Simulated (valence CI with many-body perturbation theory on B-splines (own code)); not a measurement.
The numbers below are computed, except where a source is named.
# Md87+ in three bases

Method: valence CI with perturbative core correlation (CI+MBPT): four valence electrons over a frozen Dirac-Fock core [Ne], radial functions for each j: 9 s, 9 p, 8 d, 6 f, 3 g, 1 h, with the one-electron correlation potential Σ1 (screened to all orders), the two-electron term Σ2, the three-electron term Σ3, Breit, model QED; selected single and double excitations, second order for the rest, scaled by the run's own slope (own B-spline code, finite nucleus).

No measured spectrum was set against this ion. As an estimate, large intervals hold to a few tenths of a per cent, small ones and those within an open d or f shell to about a per cent.

The reference run has the lowest level (3s^2 3p1/2^2) J=0 and an ionisation energy of 14565.7 eV. Its largest variational space holds 20000 state functions.

Levels are named by their leading jj configuration (3d3/2^4 stands for four electrons in 3d with j = 3/2), which in mixed levels can hold well under half, so a name can repeat and another be missing.

Changed runs:
A. basis 6 s, 6 p, 5 d, 3 f, 1 g
B. basis 5 s, 5 p, 4 d, 2 f

Excitation energies of the reference run in cm⁻¹, and shifts in cm⁻¹:

```csv
Level,Reference,A,B
(3s^2 3p1/2 3p3/2) J=1,13539400,-65,-364
(3s^2 3p1/2 3p3/2) J=2,13638400,+79,+90
(3s 3p1/2^2 3p3/2) J=2,15864700,-78,-423
(3s 3p1/2^2 3p3/2) J=1,16121700,+7.3,-111
(3s^2 3p1/2 3d3/2) J=2,16175900,+165,+244
(3s^2 3p1/2 3d3/2) J=1,16817900,+406,+1297
(3s 3p1/2^2 3d3/2) J=1,18561900,+58,-53
(3s 3p1/2^2 3d3/2) J=2,18657700,+182,+397
(3s^2 3p1/2 3d5/2) J=2,19165200,+222,+486
(3s^2 3p1/2 3d5/2) J=3,19196800,+376,+975
(3s 3p1/2^2 3d5/2) J=3,21497300,+198,+292
(3s 3p1/2^2 3d5/2) J=2,21675900,+377,+1031
Ionisation energy (eV),14565.7,-0.026,-0.13
```

Cost: 3 timed runs behind this needed 11 to 31 s of wall time each, on one thread of Arm Neoverse V1. The hosts were shared with other jobs, which can slow a run.
